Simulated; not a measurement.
A set of 12 reactions (hydrolysis), with CCSD(T)/CBS values in kJ/mol:

```tsv
reaction	ΔE
`CC1CCS1` + H₂O → `OC1CCS1` + CH₄	33.0
`CCCCOC` + H₂O → `COCCO` + `CC`	43.7
`C[SiH2][AlH][CH2]Cl` + H₂O → `C[SiH2][AlH][OH]` + `CCl`	-126.7
`CCOC(=O)CCCCl` + H₂O → `OCCCCl` + `CCOC=O`	84.1
`F[Si](F)(Cl)[SiH](Cl)Cl` + H₂O → `O[SiH](Cl)Cl` + `F[SiH](F)Cl`	-126.1
`O[Si@@H](Cl)N[Si@@H](O)Cl` + H₂O → `O[SiH](O)N[SiH](O)Cl` + HCl	-7.1
`C[NH][Al]([NH2])[OH]` + H₂O → `C[NH][Al]([OH])[OH]` + NH₃	-50.0
`S[SiH](Cl)Cl` + H₂O → `O[SiH](S)Cl` + HCl	-7.8
`C=C(O)CC=O` + H₂O → `C=C(O)CO` + `C=O`	79.2
`OP[SiH2][GaH2]` + H₂O → `OPO` + `[SiH3][GaH2]`	12.6
`CC[N](CC)[Hf]([Cl])([Cl])[N](C)C` + H₂O → `CC[N](CC)[Hf]([OH])([Cl])[N](C)C` + HCl	49.2
`C/[C]([GeH3])=[N]\[Ga]([CH3])[CH3]` + H₂O → `[CH3][Ga]([CH3])[OH]` + `C[C](=N)[GeH3]`	-37.2
```

Gas-phase electronic energies from the program, PBE0-D4/def2-TZVP geometries. CCSD(T)/CBS is the MP2 limit (def2-TZVPP, def2-QZVPP) plus CCSD(T) − MP2 in def2-TZVPP, frozen cores. This one scheme is used for every species. Functionals use def2-TZVPP. B3LYP here is the variant with VWN-RPA as its local correlation; programs differ in this. def2 core potentials past Kr. For Ga, Ge, Hf outer-core shells are correlated without core-valence functions, which leaves a few kJ/mol of doubt a bond. Scalar relativity is left out up to krypton. One conformer a species, not always the lowest. Close contacts that the SMILES don't draw, and that count in the energies: Cl···Al 2.46 Å in `C[SiH2][AlH][CH2]Cl`; Ga···O 2.19 Å in `OP[SiH2][GaH2]`.

**Question.** Give the mean, mean absolute and largest difference (level minus CCSD(T)/CBS, kJ/mol) for: PBE-D4, PBE0-D4, B3LYP-D4, ωB97X-V, ωB97M-V, B2PLYP, r2SCAN, PBE0, B3LYP, HF/def2-TZVPP, CCSD/def2-TZVPP, HF/def2-QZVPP, HF/CBS(def2), MP2/CBS(def2). (Best estimate.)

**Answer.** Computed: 
```csv
level,mean,mean absolute,largest
PBE-D4,0.3,7.4,23.7
PBE0-D4,0.8,4.6,15.3
B3LYP-D4,-5.3,6.7,-12.8
ωB97X-V,-6.6,6.6,-11.5
ωB97M-V,-5.4,5.4,-9.8
B2PLYP,-9.0,9.0,-15.7
r2SCAN,-5.6,5.6,-15.2
PBE0,-3.4,5.1,-11.3
B3LYP,-12.6,12.6,-24.3
HF/def2-TZVPP,-17.2,17.6,-43.7
CCSD/def2-TZVPP,-5.9,5.9,-8.5
HF/def2-QZVPP,-17.4,17.8,-46.5
HF/CBS(def2),-17.4,17.9,-46.9
MP2/CBS(def2),3.3,4.5,7.7
```

The largest T1 diagnostic in the set is 0.015, for `C=O` (customary mark 0.02).

CCSD(T)/CBS is a level of theory with its own doubt, and the functionals carry their triple-zeta basis error, so these figures describe this set and don't rank the functionals.

Wall times of runs on species here (2 to 28 atoms): PBE-D4/def2-TZVPP single point (35 runs), 0.25 to 6 s each on 2 to 11 threads, plus one NVIDIA H100 GPU for 8 of the runs; B3LYP-D4/def2-TZVPP single point (35 runs), 0.25 to 9 s each on 2 to 11 threads, plus one NVIDIA H100 GPU for 8 of the runs; MP2/def2-QZVPP single point (26 runs), 4.2 to 50 s each on 2 to 11 threads, plus one NVIDIA H100 GPU for 9 of the runs; PBE0-D4/def2-TZVP vibrational analysis (16 runs), 0.8 s to 3.6 min each on 2 to 4 threads, plus one NVIDIA H100 GPU for one of the runs. They ran on various AMD EPYC, Arm Neoverse and Intel Xeon processors (where recorded). Some hosts and some GPUs were shared, and the program was a development build.
